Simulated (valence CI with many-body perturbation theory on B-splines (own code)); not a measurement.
## Energy levels of Fl X

Level of theory: configuration interaction combined with many-body perturbation theory (CI+MBPT): five valence electrons over a frozen Dirac-Fock core [Rn] 5f14, radial functions for each j: 7 s, 7 p, 8 d, 6 f, 4 g, 1 h, with the one-electron correlation potential Σ1 (screened to all orders), the two-electron term Σ2, the three-electron term Σ3, Breit, model QED; selected single and double excitations, second order for the rest, scaled by the run's own slope (own B-spline code, finite nucleus).

No measured spectrum was set against this ion. As an estimate, terms of the open shell hold to 2 to 4 % of their energy, and close levels can change places. Among the levels kept, up to 1400 cm⁻¹ of a level comes from second order outside the variational space, and about a tenth of that is noise between levels of different J, which matters for small intervals. Excitations out of the core, of the other parity, are not computed and may begin above about 41.2 eV (a cautious bound); beyond it only levels of the ground parity were kept, without lifetimes. The start configuration was taken from a lighter ion of the sequence.

Levels 46 to 90 of 145, with energies above the lowest level, (6d3/2^4 6d5/2) J=5/2. "Leading %" is the weight of the configuration and term that name the level; weights of strongly mixed levels are sums over their largest components and can fall short. In the jj column 3d3/2^4 stands for four electrons in 3d with j = 3/2.

```
No.  Configuration  Term     J  E (eV)  Leading %  Second component                  Leading jj      g
 46         6d4.7s    6D   9/2  23.052         37    36 % 6d4.7s 4H   6d3/2^2 6d5/2^2 7s (89 %)  1.236
 47         6d4.7s    6D   5/2  23.100         30    19 % 6d4.7s 2D   6d3/2^2 6d5/2^2 7s (70 %)  1.360
 48         6d4.7s    6D   1/2  23.296         34    28 % 6d4.7s 4P   6d3/2^2 6d5/2^2 7s (85 %)  2.177
 49         6d4.7s    6D   7/2  23.342         38    22 % 6d4.7s 4G   6d3/2^2 6d5/2^2 7s (72 %)  1.258
 50            6d5    2D   5/2  23.952         42       21 % 6d5 2F              6d5/2^5 (83 %)  1.161
 51         6d4.7s    4H  11/2  24.055         63    29 % 6d4.7s 4G   6d3/2^2 6d5/2^2 7s (98 %)  1.164
 52         6d4.7s    4F   3/2  24.142         26    19 % 6d4.7s 6D   6d3/2^2 6d5/2^2 7s (86 %)  1.145
 53         6d4.7s    4H   7/2  24.600         32    19 % 6d4.7s 4D   6d3/2^2 6d5/2^2 7s (96 %)  1.061
 54         6d4.7s    4H  13/2  24.683         56    42 % 6d4.7s 2I   6d3/2^2 6d5/2^2 7s (96 %)  1.164
 55         6d4.7s    4D   3/2  24.967         64    27 % 6d4.7s 4P   6d3/2^2 6d5/2^2 7s (95 %)  1.336
 56         6d4.7s    4D   5/2  24.987         46    33 % 6d4.7s 4G   6d3/2^2 6d5/2^2 7s (93 %)  1.098
 57         6d4.7s    4F   5/2  25.208         45    26 % 6d4.7s 4D   6d3/2^2 6d5/2^2 7s (92 %)  1.179
 58         6d4.7s    2H   9/2  25.317         35    20 % 6d4.7s 4G   6d3/2^2 6d5/2^2 7s (92 %)  1.068
 59         6d4.7s    4D   1/2  25.661         68    20 % 6d4.7s 2P   6d3/2^2 6d5/2^2 7s (95 %)  0.360
 60         6d4.7s    2F   7/2  25.689         33    29 % 6d4.7s 4D   6d3/2^2 6d5/2^2 7s (92 %)  1.194
 61         6d4.7s    2G   9/2  25.754         43    27 % 6d4.7s 4G   6d3/2^2 6d5/2^2 7s (90 %)  1.108
 62         6d4.7s    2I  11/2  25.882         54    36 % 6d4.7s 2H   6d3/2^2 6d5/2^2 7s (97 %)  1.013
 63         6d4.7s    2G   7/2  26.356         63    16 % 6d4.7s 4G   6d3/2^2 6d5/2^2 7s (90 %)  0.973
 64         6d4.7s    2D   3/2  26.550         26    25 % 6d4.7s 2P   6d3/2^2 6d5/2^2 7s (76 %)  0.994
 65         6d4.7s    2F   5/2  26.650         40    18 % 6d4.7s 4P   6d3/2^2 6d5/2^2 7s (88 %)  1.073
 66         6d4.7p   4D°   1/2  27.202         36   23 % 6d4.7p 2P°        6d3/2^4 7p1/2 (95 %)  0.712
 67         6d4.7s    4F   9/2  27.211         64    15 % 6d4.7s 2G   6d3/2^2 6d5/2^2 7s (84 %)  1.278
 68         6d4.7s    4F   3/2  27.288         56    25 % 6d4.7s 2D   6d3/2^2 6d5/2^2 7s (92 %)  0.672
 69         6d4.7s    4P   5/2  27.367         36    18 % 6d4.7s 4F   6d3/2^2 6d5/2^2 7s (89 %)  1.265
 70         6d4.7s    2G   7/2  28.624         26    25 % 6d4.7s 4F   6d3/2^2 6d5/2^2 7s (74 %)  1.166
 71         6d4.7s    2D   5/2  29.025         33    27 % 6d4.7s 4P   6d3/2^2 6d5/2^2 7s (79 %)  1.288
 72         6d4.7s    2G   9/2  29.431         29    21 % 6d4.7s 4F     6d3/2 6d5/2^3 7s (75 %)  1.214
 73         6d4.7s    4F   7/2  29.632         25    19 % 6d4.7s 2F     6d3/2 6d5/2^3 7s (66 %)  1.208
 74         6d4.7s    2P   3/2  29.783         28    26 % 6d4.7s 2D   6d3/2^2 6d5/2^2 7s (80 %)  1.178
 75         6d4.7s    4G  11/2  30.021         59    31 % 6d4.7s 4H     6d3/2 6d5/2^3 7s (98 %)  1.201
 76         6d4.7s    4P   1/2  30.449         36    34 % 6d4.7s 4D     6d3/2 6d5/2^3 7s (68 %)  1.512
 77         6d4.7s    2I  13/2  30.476         56    42 % 6d4.7s 4H     6d3/2 6d5/2^3 7s (96 %)  1.143
 78         6d4.7s    2F   5/2  30.740         30    25 % 6d4.7s 4D     6d3/2 6d5/2^3 7s (92 %)  1.060
 79         6d4.7s    2D   3/2  30.780         34    27 % 6d4.7s 4P     6d3/2 6d5/2^3 7s (78 %)  1.217
 80         6d4.7s    4D   7/2  30.803         39    26 % 6d4.7s 2G     6d3/2 6d5/2^3 7s (96 %)  1.098
 81         6d4.7s    4P   1/2  30.834         28    26 % 6d4.7s 2P     6d3/2 6d5/2^3 7s (61 %)  1.342
 82         6d4.7p   4P°   1/2  31.418         37   20 % 6d4.7p 6F°  6d3/2^3 6d5/2 7p1/2 (96 %)  1.695
 83         6d4.7s    4P   5/2  31.584         32    29 % 6d4.7s 4F     6d3/2 6d5/2^3 7s (82 %)  1.207
 84         6d4.7s    2G   9/2  31.683         52    17 % 6d4.7s 2H     6d3/2 6d5/2^3 7s (92 %)  1.087
 85         6d4.7s    2H  11/2  31.718         57    35 % 6d4.7s 2I     6d3/2 6d5/2^3 7s (98 %)  1.039
 86         6d4.7s    4D   7/2  31.850         29    25 % 6d4.7s 2F     6d3/2 6d5/2^3 7s (94 %)  1.189
 87         6d4.7s    4F   3/2  31.971         37    28 % 6d4.7s 2P     6d3/2 6d5/2^3 7s (94 %)  0.878
 88         6d4.7p   6F°   3/2  32.077         40   33 % 6d4.7p 4D°  6d3/2^3 6d5/2 7p1/2 (95 %)  1.117
 89         6d4.7s    2D   5/2  32.624         39    34 % 6d4.7s 2F     6d3/2 6d5/2^3 7s (91 %)  1.038
 90         6d4.7s    4P   3/2  33.301         54    15 % 6d4.7s 2P     6d3/2 6d5/2^3 7s (81 %)  1.404
```

Where two levels of one J and parity lie close, their mixing, g and order are uncertain.

The run behind this took 22 min on one thread of Intel Xeon at 2.3 GHz. The host was shared with other jobs, which can slow a run.
